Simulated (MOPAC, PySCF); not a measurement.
B10H10N2, start 2, neutral singlet in the gas phase. 

Z-matrix (Å, degrees):
```
N
B 1 1.6433
H 2 1.1883 1 123.00
B 1 1.6457 2 63.85 3 -99.26
H 4 1.1883 1 122.88 2 99.25
N 4 1.6434 5 122.99 2 66.28
B 6 1.6776 4 116.86 5 -135.22
H 7 1.1922 6 118.18 4 142.73
B 1 1.6777 2 116.86 3 -135.22
H 9 1.1922 1 118.17 2 142.73
B 6 1.6788 4 63.32 5 116.77
H 11 1.1922 6 118.14 4 -106.47
B 1 1.6789 2 63.32 3 116.77
H 13 1.1921 1 118.14 2 -106.46
B 1 1.6897 2 115.67 3 153.34
H 15 1.1926 1 117.06 2 -144.05
B 6 1.6897 4 115.67 5 153.34
H 17 1.1926 6 117.06 4 -144.05
B 15 1.7739 16 128.94 1 139.51
H 19 1.1961 15 122.81 16 6.33
B 17 1.7739 18 128.94 6 139.51
H 21 1.1961 17 122.81 18 6.34
```
Charge 0, spin multiplicity 1.

All levels are single points at this geometry (B3LYP-D3(BJ)/def2-SVP); Pople sets use spherical d functions. Orbital energies aren't observables, and empty levels follow the basis.

PBE-D3(BJ)/def2-SVP in PySCF gives dipole (D) = 0.41.

Estimate the dipole (D) from each of these levels: CAM-B3LYP-D3(BJ)/def2-SVP in PySCF; PBE0-D3(BJ)/def2-SVP in PySCF; B3LYP/6-31G* in PySCF; PBE/6-31G* in PySCF; HF/6-31G* in PySCF; AM1 in MOPAC; PM3 in MOPAC; PM6 in MOPAC; PM7 in MOPAC.


```tsv
level	dipole (D)
CAM-B3LYP-D3(BJ)/def2-SVP in PySCF	0.36
PBE0-D3(BJ)/def2-SVP in PySCF	0.40
B3LYP/6-31G* in PySCF	0.35
PBE/6-31G* in PySCF	0.40
HF/6-31G* in PySCF	0.34
AM1 in MOPAC	0.06
PM3 in MOPAC	2.18
PM6 in MOPAC	0.68
PM7 in MOPAC	1.06
```
